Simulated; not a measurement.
Species: Ac LXXXIX. Configuration: 1s(up 1, down 0). All-electron calculation, non-relativistic Kohn-Sham, LDA (Slater exchange, Perdew-Wang correlation), spin-polarised, spherical densities, point nucleus; relativity is left out, which matters for an element this heavy. Program: a radial shooting solver on a logarithmic mesh with Libxc functionals.

Normalised radial functions P(r) = r R(r), r in bohr:

| r | 1s up |
|---|---|
| 0.001037 | 1.5876 |
| 0.001198 | 1.8075 |
| 0.001395 | 2.0677 |
| 0.001624 | 2.3586 |
| 0.00189 | 2.6814 |
| 0.0022 | 3.0365 |
| 0.002562 | 3.4232 |
| 0.002982 | 3.8387 |
| 0.003472 | 4.2783 |
| 0.004042 | 4.7343 |
| 0.004668 | 5.1713 |
| 0.005434 | 5.6234 |
| 0.006326 | 6.0469 |
| 0.007364 | 6.4181 |
| 0.008573 | 6.7096 |
| 0.009981 | 6.8917 |
| 0.01162 | 6.9347 |
| 0.01353 | 6.8130 |
| 0.01575 | 6.5098 |
| 0.01819 | 6.0519 |
| 0.02117 | 5.4024 |
| 0.02465 | 4.6171 |
| 0.02869 | 3.7509 |
| 0.0334 | 2.8726 |
| 0.03889 | 2.0539 |
| 0.04527 | 1.3557 |
| 0.0527 | 0.8153 |
| 0.06135 | 0.4400 |

1s up: eigenvalue -107125 eV, 0 radial nodes, <r> = 0.0169 bohr, 90 % of the charge inside 0.0299 bohr.

Run time: the calculation behind this took 0.01 s (wall time) on one thread (processor not recorded).
